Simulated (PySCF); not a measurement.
**Md⁷⁴⁺: ionisation energy**

Md⁷⁴⁺ [Ar] 3d9 [3d3/2^4 3d5/2^5, M_J = 5/2] → Md⁷⁵⁺ [Ar] 3d8 [3d3/2^4 3d5/2^4, M_J = 4], as a difference of total energies. Calculation: PySCF 2.14, in an uncontracted even-tempered set (15 s from 28 bohr⁻², ratio 2.8; 13 p from 37 bohr⁻², ratio 2.8; 8 d from 37 bohr⁻², ratio 2.8; 3 f from 130 bohr⁻², ratio 3); the two-component X2C-1e Hamiltonian. Correlated levels: [Ne] frozen; the 70 highest virtual spinors dropped. "Screened" scales the spin-orbit matrix elements by Boettger's factors to mimic the two-electron term; Breit and QED terms are absent.

| method | ionisation energy (eV) |
| --- | --- |
| GHF (spin-free) | 9741.1 |
| GMP2 (spin-free) | 9742.5 |
| GHF (screened spin-orbit) | 9623.1 |
| GMP2 (screened spin-orbit) | 9624.6 |

Breit and QED terms and the two-electron picture change are absent.

The spin-free rows relax to the high-spin LS determinant and lack the spin-orbit shift.

The labels give the starting determinants; with spin-orbit coupling the two ends relaxed to ⟨J²⟩ = 8.75, ⟨L²⟩ = 6.27, ⟨S²⟩ = 1.02 and ⟨J²⟩ = 20.00, ⟨L²⟩ = 13.65, ⟨S²⟩ = 1.92.

For comparison: 9620 ± 90 eV (theoretical estimate listed by NIST; NIST Atomic Spectra Database, ionization energies).
